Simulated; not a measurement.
Fm82+, configuration [Ar].

All-electron calculation, Dirac Kohn-Sham, exchange-only PBE, spin-unpolarised, spherical densities, finite nucleus; Fermi nuclear charge, rms radius 5.89 fm (estimated from 0.836 A^(1/3) + 0.57 fm). Program: a radial shooting solver on a logarithmic mesh with Libxc functionals.

Energy parts (hartree):
total: -26111.7679
kinetic: 35686.3346
electron-nucleus: -63776.6745
Hartree: 2254.4529
exchange: -275.8808

Orbitals (lengths in bohr, moments of r in powers of bohr; r(90%) holds 90 % of the orbital's charge):
orbital,occ.,eigenvalue (hartree),r(90%),<r>,<r^4>,small-component weight
1s1/2,2,-5504.897,0.0225,0.01201,1.241e-07,1.55e-01
2s1/2,2,-1281.648,0.0782,0.04913,0.00001550,3.77e-02
2p1/2,2,-1252.746,0.0671,0.03922,8.552e-06,3.78e-02
2p3/2,4,-1034.755,0.0817,0.05032,0.00001852,3.10e-02
3s1/2,2,-502.6592,0.181,0.1227,0.0004521,1.46e-02
3p1/2,2,-491.5700,0.172,0.1139,0.0003650,1.45e-02
3p3/2,4,-433.0585,0.195,0.1310,0.0006065,1.26e-02

The highest occupied level is 3p3/2 at -11784.1 eV. Summed over all electrons, <r^2> = 0.1675 bohr^2, which gives a Langevin (diamagnetic) susceptibility term of -0.133 x 10^-6 cm^3/mol. The density falls to 0.001 e/bohr^3 at r = 0.42 bohr. For comparison, the ionisation energy in NIST's Atomic Spectra Database is 11850 eV (theoretical). In exact Kohn-Sham theory the highest level is minus the ionisation energy, but local and semilocal functionals leave it too shallow, through self-interaction and a potential that decays too fast; potentials with the right tail come closer.

Cost: the calculation behind this took 0.05 s on one thread (processor not recorded).
